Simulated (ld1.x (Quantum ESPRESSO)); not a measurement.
**Debugging a pseudopotential input (americium (Am), ld1.x (Quantum ESPRESSO) 7.5)**

Command:

```bash
ld1.x < Am.in > Am.out
```

Input:

```
&input
   title='Am', zed=95., rel=1, dft='PBE', iswitch=3, rmax=5.0,
   config='[Rn] 5f7 6d0.5 7s1.5 7p0',
   nld=4, rlderiv=3.60, eminld=-6.0, emaxld=5.0, deld=0.02
 /
 &inputp
   pseudotype=2, tm=.false., rho0=0.005, lloc=0,
   nlcc=.true., new_core_ps=.true.,
   file_pseudopw='Am.UPF', file_wfcaegen='ae.wfc', file_wfcncgen='nc.wfc', file_beta='beta', file_chi='chi'
 /
4
6P  2  1   6.00   0.00  2.05  2.05  0.0
6D  3  2   0.50   0.00  3.30  3.30  0.0
5F  4  3   7.00   0.00  1.20  1.20  0.0
6S  1  0   2.00   0.00  1.75  1.75  0.0
 &test
   configts(1)='5f7 6s2 6p6 6d0.5 7s1.5 7p0'
 /
```

Output (end):

```

     normalization and overlap integrals

     s(1S/1S) =  1.000000  <r> =   0.0130  <r2> =    0.0002  r(max) =   0.0076
     s(2S/2S) =  1.000000  <r> =   0.0545  <r2> =    0.0035  r(max) =   0.0460
     s(2P/2P) =  1.000000  <r> =   0.0513  <r2> =    0.0032  r(max) =   0.0396
     s(3S/3S) =  1.000000  <r> =   0.1408  <r2> =    0.0227  r(max) =   0.1298
     s(3P/3P) =  1.000000  <r> =   0.1459  <r2> =    0.0247  r(max) =   0.1331
     s(4S/4S) =  1.000000  <r> =   0.3038  <r2> =    0.1041  r(max) =   0.2890
     s(4P/4P) =  1.000000  <r> =   0.3288  <r2> =    0.1227  r(max) =   0.3115
     s(3D/3D) =  1.000000  <r> =   0.1329  <r2> =    0.0206  r(max) =   0.1090
     s(5S/5S) =  1.000000  <r> =   0.6258  <r2> =    0.4375  r(max) =   0.5967
     s(5P/5P) =  1.000000  <r> =   0.7066  <r2> =    0.5602  r(max) =   0.6677
     s(4D/4D) =  1.000000  <r> =   0.3405  <r2> =    0.1333  r(max) =   0.3154
     s(6S/6S) =  1.000000  <r> =   1.3859  <r2> =    2.1480  r(max) =   1.2632
     s(5D/5D) =  1.000000  <r> =   0.8243  <r2> =    0.7716  r(max) =   0.7472
     s(4F/4F) =  1.000000  <r> =   0.3338  <r2> =    0.1300  r(max) =   0.2715
     s(6P/6P) =  1.000016  <r> =   1.7454  <r2> =    3.4358  r(max) =   1.5237
     s(5F/5F) =  1.000078  <r> =   1.3504  <r2> =    2.2963  r(max) =   0.9595
     s(6D/6D) =  0.000000  <r> =   0.0000  <r2> =    0.0000  r(max) =   5.0588
     s(7S/7S) =  1.004287  <r> =   3.3336  <r2> =   11.8725  r(max) =   3.3489
     s(7P/7P) =  0.000000  <r> =   0.0000  <r2> =    0.0000  r(max) =   5.0588

     ------------------------ End of All-electron run ------------------------

     --------------------- Generating NC pseudopotential ---------------------

      Generating local pot.: lloc=0, matching radius rcloc =   1.7500

      Computing core charge for nlcc:

       r > 1.00 : true rho core
      Core charge pseudized with two Bessel functions
      Integrated core pseudo-charge :  31.29

      Wfc   6P  rcut= 2.057  Estimated cut-off energy=       42.49 Ry
      This function has    0 nodes for 0 < r <    2.057
      l=   1 integral=    2.937158594 r(ikk)     2.330593855

 %%%%%%%%%%%%%%%%%%%%%%%%%%%%%%%%%%%%%%%%%%%%%%%%%%%%%%%%%%%%%%%%%%%%%%%%%%%%%%
     Error in routine compute_chi (1):
     chi too large beyond r_c
 %%%%%%%%%%%%%%%%%%%%%%%%%%%%%%%%%%%%%%%%%%%%%%%%%%%%%%%%%%%%%%%%%%%%%%%%%%%%%%

     stopping ...
```

This input was made by a single change from one that runs to its end. What was changed?

The change: mesh end rmax=5.0. The program stops during the generation: "compute_chi: chi too large beyond r_c". Messages: warning: at least one error in KS equations.

Run times: of two timed runs behind this (1 unconverged or failed), the shorter lasted 0.34 s of wall time and the longer 3.4 s, on one thread (processor not recorded).
